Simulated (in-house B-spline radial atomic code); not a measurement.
Db IX (Db8+): [Ne] 3s2 (3p1/2)2 (3p3/2)3 3d10 4s2 4p6 4d10 4f14 5s2 5p6 5d10 5f12 6s2 6p6 (with a hole in an inner shell)

Level of theory: Dirac-Hartree-Fock, average of the jj configuration, Fermi nucleus of rms radius 5.95995 fm; calculated with an all-electron radial atomic-structure program (B-spline basis).

Screening seen three ways: the hydrogenic charge with the same mean radius, Z_r = [3n² - l(l+1)]/(2<r>), the one with the same energy, Z_e = n√(-2ε), and Slater's rules. Values are occupation-weighted means over j. An effective charge above Z reflects the relativistic contraction of the inner shells.

| shell | electrons | ε (eV) | <r> (bohr) | Z_r | Z_e | Slater |
| --- | --- | --- | --- | --- | --- | --- |
| 1s | 2 | -162320 | 0.01106 | 135.63 | 109.23 | 104.70 |
| 2s | 2 | -32396 | 0.04544 | 132.04 | 97.59 | 100.85 |
| 2p | 6 | -26338 | 0.04407 | 113.46 | 88.00 | 100.85 |
| 3s | 2 | -8745 | 0.1192 | 113.30 | 76.06 | 94.10 |
| 3p | 5 | -7198.2 | 0.1241 | 100.74 | 69.00 | 94.10 |
| 3d | 10 | -5556.8 | 0.117 | 89.77 | 60.63 | 84.85 |
| 4s | 2 | -2561.3 | 0.2555 | 93.92 | 54.88 | 78.10 |
| 4p | 6 | -1995.8 | 0.2775 | 82.89 | 48.45 | 78.10 |
| 4d | 10 | -1427.5 | 0.2893 | 72.59 | 40.97 | 66.85 |
| 4f | 14 | -926.76 | 0.2763 | 65.14 | 33.01 | 55.45 |
| 5s | 2 | -729.9 | 0.5142 | 72.93 | 36.62 | 48.35 |
| 5p | 6 | -539.29 | 0.5779 | 63.16 | 31.48 | 48.35 |
| 5d | 10 | -335.49 | 0.6624 | 52.09 | 24.83 | 34.85 |
| 6s | 2 | -212.5 | 1.066 | 50.67 | 23.71 | 18.05 |
| 5f | 12 | -156.73 | 0.8114 | 38.82 | 16.97 | 24.15 |
| 6p | 6 | -155.36 | 1.253 | 42.29 | 20.27 | 18.05 |

The least bound orbital is 6p3/2 at -145 eV, and it is also the most diffuse (<r> = 1.313 bohr). The part-filled 3p shell lies below the filled 6p shell in orbital energy.

For the 1s electron the small component carries 17.5 % of the norm, the zero-frequency Breit interaction raises the level by 819.7 eV, self-energy by 616.4 eV, and vacuum polarisation lowers it by 191 eV.

The run behind this took 0.76 s (wall time) on one thread (processor not recorded).
